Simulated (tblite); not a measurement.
Species: C₇H₁₄Si.
SMILES with atom numbers: `[CH3:1][C:2]([CH3:3])([CH3:4])[SiH2:5][CH:6]1[CH:7]=[CH:8]1` (hydrogens: H9, H10, H11 on C1; H12, H13, H14 on C3; H15, H16, H17 on C4; H18, H19 on Si5; H20 on C6; H21 on C7; H22 on C8)

The geometry is computed with GFN2-xTB (gas phase).

**Question.** List the bond lengths, angles and torsions at this level.

**Answer.** 
```json
{"bond": "C1–C2, C2–C3, C2–C4", "length (Å)": "1.529", "order": "single"}
{"bond": "C2–Si5", "length (Å)": "1.919", "order": "single"}
{"bond": "Si5–C6", "length (Å)": "1.887", "order": "single"}
{"bond": "C6–C7, C6–C8", "length (Å)": "1.513", "order": "single"}
{"bond": "C7=C8", "length (Å)": "1.293", "order": "double"}
{"bond": "C1–H9 and 8 like bonds", "length (Å)": "1.089", "order": "single"}
{"bond": "Si5–H18, Si5–H19", "length (Å)": "1.470", "order": "single"}
{"bond": "C6–H20", "length (Å)": "1.092", "order": "single"}
{"bond": "C7–H21, C8–H22", "length (Å)": "1.062", "order": "single"}
```

Bonds in one row agree within 0.01 Å and their mean is given. Orders are formal, as drawn. A selection of angles:
```json
{"angle": "C1–C2–C3", "degrees": "108.7"}
{"angle": "C1–C2–Si5", "degrees": "110.4"}
{"angle": "C2–Si5–C6", "degrees": "110.7"}
{"angle": "Si5–C6–C7", "degrees": "121.6"}
{"angle": "C7–C6–C8", "degrees": "50.6"}
{"angle": "C6–C7–C8", "degrees": "64.7"}
```

Dihedral angles: C1–C2–Si5–C6 -59° (synclinal); C2–Si5–C6–C7 93° (anticlinal); Si5–C6–C7–C8 106° (anticlinal); Si5–C6–C8–C7 -107° (anticlinal). The mirror-image conformer, all signs reversed, is as good.

The 3-membered ring C6–C7–C8 has internal angles of 50.6° to 64.8°. Of the pairs four or more bonds apart, H11···H12 is among the closest relative to their van der Waals radii: 2.49 Å, 104 % of the sum of Bondi's values. The C–C distances run from 1.293 Å (C7=C8, drawn double) to 1.529 Å (C1–C2, drawn single), a spread of 0.236 Å. The C–Si distances run from 1.887 Å (Si5–C6, drawn single) to 1.919 Å (C2–Si5, drawn single), a spread of 0.032 Å. Si5 (SiH2 silicon) is tetrahedral (angles from 108.6° to 110.7°).

Point group: C1 (no symmetry element, even within 0.4 Å). Its GFN2-xTB frequencies are all real (lowest 33 cm⁻¹). One conformer, not necessarily the lowest.

The run took 1.7 s on Arm Neoverse V2, one thread, shared host. These figures are those of the optimisation.
